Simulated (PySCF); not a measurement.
CH3BO, charge +1, doublet, at a GFN2-xTB geometry (a state made from the parent by changing its charge; the spin is typed, not shown lowest); PBE0/3-21G in PySCF.

Input for PySCF:
```python
from pyscf import gto, scf, dft

mol = gto.Mole()
mol.atom = '''
    B    -1.219616   -0.116777   -0.411831
    H    -1.804596   -0.746424    0.417949
    H    -1.501985    0.912460   -0.948607
    H    -1.633522   -0.783471   -1.312797
    O     1.233239    0.143631    0.447445
    C     0.195379    0.008712    0.053841
'''
mol.basis = '3-21g'
mol.charge = 1
mol.spin = 1
mol.verbose = 4
mol.build()

mf = dft.UKS(mol)
mf.xc = 'pbe0'
mf.kernel()
```

Problem. Write the output that PySCF gives for this input, abridged.

Solution. 
```
PySCF version 2.14.0

[INPUT] verbose = 4
[INPUT] num. atoms = 6
[INPUT] num. electrons = 21
[INPUT] charge = 1
[INPUT] spin (= nelec alpha-beta = 2S) = 1
[INPUT] symmetry False subgroup None
[INPUT] Mole.unit = angstrom
[INPUT] Symbol           X                Y                Z      unit          X                Y                Z       unit  Magmom
[INPUT]  1 B     -1.219616000000  -0.116777000000  -0.411831000000 AA   -2.304740217138  -0.220676547648  -0.778247799606 Bohr   0.0
[INPUT]  2 H     -1.804596000000  -0.746424000000   0.417949000000 AA   -3.410192205486  -1.410536932802   0.789809144036 Bohr   0.0
[INPUT]  3 H     -1.501985000000   0.912460000000  -0.948607000000 AA   -2.838340293205   1.724299499621  -1.792607429845 Bohr   0.0
[INPUT]  4 H     -1.633522000000  -0.783471000000  -1.312797000000 AA   -3.086909198452  -1.480545616539  -2.480826787151 Bohr   0.0
[INPUT]  5 O      1.233239000000   0.143631000000   0.447445000000 AA    2.330483956132   0.271423252997   0.845548505806 Bohr   0.0
[INPUT]  6 C      0.195379000000   0.008712000000   0.053841000000 AA    0.369212800491   0.016463293997   0.101744744273 Bohr   0.0

nuclear repulsion = 57.0656555723336
number of shells = 21
number of NR pGTOs = 54
number of NR cGTOs = 33
basis = 3-21g
ecp = {}

******** <class 'pyscf.dft.uks.UKS'> ********
method = UKS
initial guess = minao
damping factor = 0
level_shift factor = 0
DIIS = <class 'pyscf.scf.diis.CDIIS'>
diis_start_cycle = 1
diis_space = 8
diis_damp = 0
SCF conv_tol = 1e-09
SCF conv_tol_grad = None
SCF max_cycles = 50
direct_scf = True
direct_scf_tol = 1e-13
number electrons alpha = 11  beta = 10
XC library pyscf.dft.libxc version 7.1.2
    S. Lehtola, C. Steigemann, M. J. T. Oliveira, and M. A. L. Marques,  SoftwareX 7, 1–5 (2018)
XC functionals = pbe0
    C. Adamo and V. Barone,  J. Chem. Phys. 110, 6158 (1999)
    M. Ernzerhof and G. E. Scuseria,  J. Chem. Phys. 110, 5029 (1999)
radial grids:
    Treutler-Ahlrichs [JCP 102, 346 (1995); DOI:10.1063/1.469408] (M4) radial grids

becke partition: Becke, JCP 88, 2547 (1988); DOI:10.1063/1.454033
pruning grids: <function nwchem_prune>
grids dens level: 3
symmetrized grids: False
atomic radii adjust function: <function treutler_atomic_radii_adjust>
small_rho_cutoff = 0
Set gradient conv threshold to 3.16228e-05
tot grids = 71672
init E= -139.270129358296

cycle= 1 E= -138.519184991602  delta_E= 0.751  |g|= 0.415  |ddm|= 1.63
cycle= 2 E= -138.158020864563  delta_E= 0.361  |g|= 1.09  |ddm|= 0.888
cycle= 3 E= -138.600640255494  delta_E= -0.443  |g|= 0.0554  |ddm|= 0.574
cycle= 4 E= -138.602281800167  delta_E= -0.00164  |g|= 0.0178  |ddm|= 0.0697
cycle= 5 E= -138.602448416318  delta_E= -0.000167  |g|= 0.00241  |ddm|= 0.0189
cycle= 6 E= -138.602456477427  delta_E= -8.06e-06  |g|= 0.00105  |ddm|= 0.00481
cycle= 7 E= -138.60245876285  delta_E= -2.29e-06  |g|= 0.000366  |ddm|= 0.0027
cycle= 8 E= -138.602459166786  delta_E= -4.04e-07  |g|= 0.000143  |ddm|= 0.00121
cycle= 9 E= -138.60245921982  delta_E= -5.3e-08  |g|= 5.13e-05  |ddm|= 0.000467
cycle= 10 E= -138.602459225574  delta_E= -5.75e-09  |g|= 1.63e-05  |ddm|= 0.000138
cycle= 11 E= -138.602459226371  delta_E= -7.97e-10  |g|= 7.52e-06  |ddm|= 5.42e-05
Extra cycle  E= -138.602459226392  delta_E= -2.05e-11  |g|= 1.13e-05  |ddm|= 1.67e-05
converged SCF energy = -138.602459226392  <S^2> = 0.75484588  2S+1 = 2.00484
```
